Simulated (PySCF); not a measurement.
Electric field gradients and quadrupole coupling constants

[W(CHO)(CO)5]-, C6HO6W (charge -1 and singlet state).
Geometry (PBE0-D3(BJ)/def2-SVP, Å), atoms numbered from 1 in this order:
```xyz
14
C6HO6W angstrom
W      0.004    0.001   -0.308
C      0.002   -0.014    1.975
O     -0.955   -0.032    2.723
H      1.026   -0.005    2.488
C     -0.028    0.008   -2.334
O     -0.048    0.008   -3.494
C      2.049    0.017   -0.318
O      3.204    0.022   -0.320
C     -2.056   -0.018   -0.237
O     -3.206   -0.028   -0.208
C     -0.021    2.037   -0.070
O     -0.032    3.172    0.138
C      0.016   -2.036   -0.093
O      0.026   -3.174    0.102
```

Field gradients from the PBE0/pcSseg-1 (def2-TZVP on W) density (PySCF, non-relativistic but for the core potentials past Kr), principal values in atomic units, ordered |Vxx| ≤ |Vyy| ≤ |Vzz|:

| atom | Vxx | Vyy | Vzz |
| --- | --- | --- | --- |
| O3 | 0.4925 | 1.4101 | -1.9026 |
| O6 | -0.0190 | -0.0243 | 0.0433 |
| O8 | -0.0118 | -0.1052 | 0.1170 |
| O10 | 0.0164 | 0.1374 | -0.1538 |
| O12 | -0.0540 | -0.1028 | 0.1568 |
| O14 | -0.0534 | -0.1025 | 0.1559 |

Question: Find the asymmetry η = (Vxx − Vyy)/Vzz and the couplings χ = eQV/h (234.96 MHz × Q in barn × V in au), with Q(17O) = −0.0256 b.

Answer: 
| atom | environment | nucleus | η | χzz (MHz) | χxx (MHz) | χyy (MHz) |
| --- | --- | --- | --- | --- | --- | --- |
| O3 | oxygen bonded to C | 17O | 0.48 | 11.44 | -2.96 | -8.48 |
| O6 | oxygen bonded to C | 17O | 0.12 | -0.261 | 0.114 | 0.146 |
| O8 | oxygen bonded to C | 17O | 0.80 | -0.704 | 0.071 | 0.633 |
| O10 | oxygen bonded to C | 17O | 0.79 | 0.925 | -0.099 | -0.827 |
| O12 | oxygen bonded to C | 17O | 0.31 | -0.943 | 0.325 | 0.618 |
| O14 | oxygen bonded to C | 17O | 0.32 | -0.938 | 0.321 | 0.617 |

Question: What is Vzz at O14 in SI units (1 au = 9.71736 × 10²¹ V/m²)?

Answer: 0.1559 au = 1.515 × 10²¹ V/m².

Question: And the gradient at the other heavy atoms, for which no coupling is worked out here?

Answer: 
```json
{"atom": "C2", "environment": "carbon bonded to O, W and H", "Vzz (au)": "0.617", "η": "0.36"}
{"atom": "C5", "environment": "carbon bonded to O and W", "Vzz (au)": "-0.719", "η": "0.02"}
{"atom": "C7", "environment": "carbon bonded to O and W", "Vzz (au)": "-0.750", "η": "0.09"}
{"atom": "C9", "environment": "carbon bonded to O and W", "Vzz (au)": "-0.773", "η": "0.06"}
{"atom": "C11", "environment": "carbon bonded to O and W", "Vzz (au)": "-0.751", "η": "0.10"}
{"atom": "C13", "environment": "carbon bonded to O and W", "Vzz (au)": "-0.751", "η": "0.10"}
```

Isolated species at its PBE0-D3(BJ)/def2-SVP geometry, gas phase. Atoms past krypton carry effective core potentials; spin–orbit coupling is left out. The pcSseg-1 basis has no diffuse functions, a weakness for an anion. The small basis limits the accuracy of the gradients.

Time and hardware: the PBE0/pcSseg-1 W:def2-TZVP NMR shielding run behind this (14 atoms in its input) needed 49 s (wall time) on one thread of AMD EPYC 9B45, with a peak memory of 1.4 GiB. The host was shared with other jobs, which can slow a run.
